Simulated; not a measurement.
Numerical settings for neutral mendelevium, [Rn] 5f13 7s2. Method: Dirac Kohn-Sham, PBEsol, spin-unpolarised, spherical densities, finite nucleus; open shells fill j = l - 1/2 first; Fermi nuclear charge, rms radius 5.89 fm (estimated from 0.836 A^(1/3) + 0.57 fm); computed with a radial shooting solver on a logarithmic mesh with Libxc functionals. The defaults (mesh step 0.008 in ln r, mesh end at 40 bohr or more with all orbitals vanishing there, Anderson mixing 0.5 over 9 steps, residual threshold near 1e-9 with the energy settled to 1e-9 hartree or 1e-11 of itself, here a cap of 95 iterations) give E = -35802.857 hartree and 7s1/2 at -4.124 eV in 16 iterations. Run on one thread of a shared host, so times are rough (Intel(R) Xeon(R) Platinum 8488C): 0.23 s of CPU time, 0.23 s wall, 16 iterations on 2440 mesh points. Changes against that run (0 stands for a change within the tolerance of the run):

setting	iterations	converged	E (mhartree)	e(7s1/2) (meV)	CPU (s)
mesh step in ln r 0.08	3	no	diverged	-	0.03
mesh step in ln r 0.02	16	yes	+0.00351	0	0.11
mesh step in ln r 0.012	16	yes	0	0	0.17
mesh end (bohr) 8	16	yes	+10.7	+416	0.25
mesh end (bohr) 400	16	yes	0	0	0.25
residual threshold 0.1	10	yes	0	-1.72	0.19
residual threshold 1e-13	25	yes	0	0	0.33
mixing 0.2	42	yes	0	0	0.78
linear mixing, mixing 0.5	58	yes	0	0	0.69
linear mixing, mixing 1	95	no	+7.56e+05	-1.11e+06	6.1
mixing history 2	25	yes	0	0	0.33
iteration cap 2	2	no	+1.89e+03	-4.07e+03	0.05

Settings that end as converged yet miss the energy by more than 1 mhartree: mesh end (bohr) 8 (+0.0107 hartree). A mesh that ends early acts as a hard wall.
